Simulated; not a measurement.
All-electron atom: No21+ in [Hg] 5f1.

All-electron calculation, scalar-relativistic Kohn-Sham, r2SCAN, spin-polarised, spherical densities, finite nucleus; open shells are filled with parallel spins first (spin-orbit coupling, left out, can overturn this in heavy ions); meta-GGA in the generalised Kohn-Sham scheme; Fermi nuclear charge, rms radius 5.9 fm (estimated from 0.836 A^(1/3) + 0.57 fm). Program: a radial shooting solver on a logarithmic mesh with Libxc functionals.

Energy parts (eV):
| part | energy |
|---|---|
| total | -990452.12 |
| kinetic | 1225166.93 |
| electron-nucleus | -2521889.28 |
| Hartree | 321256.31 |
| exchange-correlation | -14986.08 |

Orbitals (lengths in bohr, moments of r in powers of bohr; r(90%) holds 90 % of the orbital's charge):
orbital,occ.,eigenvalue (eV),<r^2>,r(90%),<r^4>
1s up,1,-150597.3,0.0001927,0.0218,1.106e-07
1s down,1,-150597.3,0.0001927,0.0218,1.106e-07
2s up,1,-29787.43,0.002837,0.0765,0.00001432
2s down,1,-29787.43,0.002837,0.0765,0.00001432
2p up,3,-23811.17,0.002707,0.0770,0.00001475
2p down,3,-23811.17,0.002707,0.0770,0.00001475
3s up,1,-8149.853,0.01822,0.185,0.0005027
3s down,1,-8149.441,0.01822,0.185,0.0005026
3p up,3,-6524.130,0.02049,0.199,0.0006579
3p down,3,-6523.686,0.02049,0.199,0.0006579
3d up,5,-5331.677,0.01727,0.188,0.0005180
3d down,5,-5331.334,0.01727,0.188,0.0005179
4s up,1,-2563.612,0.08204,0.385,0.009581
4s down,1,-2563.439,0.08205,0.385,0.009582
4p up,3,-2032.193,0.09864,0.425,0.01408
4p down,3,-2032.088,0.09864,0.425,0.01408
4d up,5,-1574.666,0.1063,0.448,0.01715
4d down,5,-1574.516,0.1063,0.448,0.01714
4f up,7,-1120.568,0.09889,0.447,0.01667
4f down,7,-1120.228,0.09887,0.446,0.01665
5s up,1,-957.0672,0.3217,0.753,0.1423
5s down,1,-955.9630,0.3214,0.752,0.1420
5p up,3,-779.5337,0.4031,0.845,0.2247
5p down,3,-778.1218,0.4028,0.845,0.2246
5d up,5,-611.0293,0.4956,0.946,0.3471
5d down,5,-609.4503,0.4955,0.946,0.3472
5f up,1,-445.5047,0.6343,1.09,0.5930
5f down,0,-443.8047,0.6342,1.09,0.5934
6s up,1,-465.0246,1.056,1.35,1.487
6s down,1,-463.9256,1.058,1.35,1.492

The highest occupied level is 5f up at -445.50 eV. The spin density at the nucleus is -35.20 e/bohr^3 (1s 0.12, 2s -1.38, 3s -19.30, 4s 23.07, 5s -55.30, 6s 17.59). For comparison, the ionisation energy in NIST's Atomic Spectra Database is 475 eV (theoretical). In exact Kohn-Sham theory the highest level is minus the ionisation energy, but local and semilocal functionals leave it too shallow, through self-interaction and a potential that decays too fast; potentials with the right tail come closer. The electron density at the nucleus is 1.637e+07 e/bohr^3 (large components only). The density falls to 0.001 e/bohr^3 at r = 1.89 bohr. Summed over all electrons, <r^2> = 14.32 bohr^2, which gives a Langevin (diamagnetic) susceptibility term of -11.3 x 10^-6 cm^3/mol.

The calculation behind this took 0.3 s (wall time) on one thread (processor not recorded).
